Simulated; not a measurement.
Species: Si3+. Configuration: [Ne] 3s1. Calculated with a radial shooting solver on a logarithmic mesh with Libxc functionals: non-relativistic Kohn-Sham, LDA (Slater exchange, VWN5 correlation), spin-polarised, spherical densities, point nucleus; open shells are filled with parallel spins first.

Local quantities along the radius. ELF = 1/(1 + alpha^2) is the electron localisation function; alpha = (tau - tau_W)/tau_unif compares the Pauli kinetic energy density with that of the uniform gas (summed over spins); s = |grad rho|/(2 (3 pi^2)^(1/3) rho^(4/3)) is the reduced gradient.

r (bohr)    ELF      alpha       s
0.005793  1.000   0.009168  0.3957
0.006531  1.000   0.009427  0.3984
0.007364  1.000   0.009728  0.4014
0.008303  1.000    0.01008  0.4049
0.009287  1.000    0.01046  0.4085
0.01047   1.000    0.01094  0.4129
0.01181   1.000    0.01151  0.4179
0.01331   1.000    0.01218  0.4236
0.01501   1.000    0.01300  0.4301
0.01692   1.000    0.01398  0.4375
0.01908   1.000    0.01518  0.4460
0.02151   1.000    0.01666  0.4558
0.02426   1.000    0.01851  0.4670
0.02735   1.000    0.02084  0.4798
0.03083   0.999    0.02384  0.4947
0.03477   0.999    0.02774  0.5119
0.0392    0.999    0.03291  0.5317
0.0442    0.998    0.03992  0.5547
0.04983   0.998    0.04962  0.5815
0.05618   0.996    0.06338  0.6124
0.06284   0.993    0.08180  0.6457
0.07085   0.988     0.1109  0.6863
0.07989   0.976     0.1555  0.7321
0.09007   0.952     0.2256  0.7821
0.1016    0.898     0.3374  0.8333
0.1145    0.790     0.5156  0.8789
0.1291    0.616     0.7898  0.9058
0.1456    0.421      1.173  0.8939
0.1641    0.280      1.605  0.8219
0.1851    0.215      1.911  0.6868
0.2086    0.217      1.899  0.5226
0.2352    0.283      1.590  0.3856
0.2652    0.414      1.189  0.3115
0.2991    0.575     0.8594  0.2985
0.3372    0.710     0.6398  0.3276
0.3802    0.795     0.5074  0.3816
0.4252    0.840     0.4363  0.4466
0.4794    0.863     0.3979  0.5297
0.5406    0.868     0.3893  0.6293
0.6095    0.856     0.4105  0.7507
0.6872    0.817     0.4727  0.9011
0.7748    0.730     0.6087   1.087
0.8736    0.554     0.8971   1.305
0.985     0.316      1.472   1.518
1.111     0.159      2.304   1.623
1.252     0.127      2.620   1.502
1.412     0.228      1.842   1.237
1.592     0.550     0.9053   1.097
1.795     0.871     0.3840   1.194
2.024     0.975     0.1588   1.492
2.282     0.996    0.06714   1.975
2.572     0.999    0.02938   2.703
2.877     1.000    0.01402   3.732
3.244     1.000   0.006537   5.479
3.658     1.000   0.003122   8.440
4.124     1.000   0.001515   13.76
4.65      1.000  0.0007404   23.96
5.243     1.000  0.0003608   44.98

On this mesh the ELF has minima near r = 0.19, 1.3 bohr, which separate the shells, and maxima near 0.54 (0.87).

Self-consistent cycle (total energy in hartree, residual of the potential): 1: -284.289825, 6e+00; 2: -285.416931, 3e+00; 3: -286.079472, 2e-01; 4: -286.083410, 2e-01; 5: -286.086109, 3e-02; 6: -286.086169, 2e-03; 7: -286.086170, 3e-04; 8: -286.086170, 3e-06; 9: -286.086170, 1e-06; 10: -286.086170, 4e-07; 11: -286.086170, 3e-07; 12: -286.086170, 8e-09; 13: -286.086170, 4e-09; 14: -286.086170, 8e-11.

Cost: the run behind this took 0.11 s on one thread (processor not recorded).
